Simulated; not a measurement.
The program was given this input:
Input:
```yaml
crystal:
  periodic: [false, false, false]
  atoms:
    - {symbol: C, position_ang: [0.00239539, -0.05738577, -1.17430271]}
    - {symbol: C, position_ang: [-0.00030500, -0.00940597, 0.17345626]}
    - {symbol: N, position_ang: [-0.00297384, 0.15282315, 1.34104101]}
    - {symbol: H, position_ang: [0.92298158, -0.33199703, -1.68935248]}
    - {symbol: H, position_ang: [-0.91470705, -0.33701456, -1.69285587]}
basis:
  gaussian:
    orbitals: STO-3G
hamiltonian:
  xc: r2scan
total_charge: -1
```

Task: What number of basis functions does R2SCAN/STO-3G run with an electronic-structure code give?

Result: 17

Task: What total energy does R2SCAN/STO-3G give?

Result: -130.2478 Eh

A gas-phase anion may not be bound at this level; its values then depend on the basis.
